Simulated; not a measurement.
Consider the germylene loss: `B[SiH]([GeH3])C#N` → `B[SiH2]C#N` + `[GeH2]`.

Program: an electronic-structure code. Geometries: PBE0-D4/def2-TZVP. ΔE: electronic, gas phase. CBS: MP2 limit from def2 TZ/QZ plus the TZ coupled-cluster correction, frozen cores. Functionals use def2-TZVPP. For Ge outer-core shells are correlated without core-valence functions, which leaves a few kJ/mol of doubt a bond. Scalar relativity is left out up to krypton.

Task: Is it downhill or uphill in electronic energy at CCSD(T)/CBS, and by how much? (An estimate is asked.)

Result: Computed: Uphill: ΔE = +46.8 kcal/mol.

Task: What do these levels give: revPBE-D4, PBE0-D4, CAM-B3LYP-D4, ωB97M-V, LC-ωPBE, MP2/def2-SVP? (An estimate is asked.)

Result: Computed: revPBE-D4 46.8, PBE0-D4 50.4, CAM-B3LYP-D4 44.9, ωB97M-V 44.2, LC-ωPBE 50.1, MP2/def2-SVP 48.7 kcal/mol.

Largest T1 diagnostic among the species: 0.014.

From PBE to PBE0 (25 % exact exchange), in def2-TZVPP and without D4, ΔE moves by +1.5 kcal/mol. In def2-TZVPP, CCSD(T) changes the Hartree–Fock value by +11.1 kcal/mol (the triples alone add +1.8 kcal/mol) and MP2 changes it by +14.7 kcal/mol.

Wall-clock times of runs on species here (3 to 11 atoms): revPBE-D4/def2-TZVPP single point (3 runs), 0.45 to 3 s each; PBE0-D4/def2-TZVP vibrational analysis (3 runs), 3 s to 2.3 min each. They ran on 2 to 4 threads of Arm Neoverse N1 or Intel Xeon 6975P-C (where recorded). Some hosts were shared, and the program was a development build.
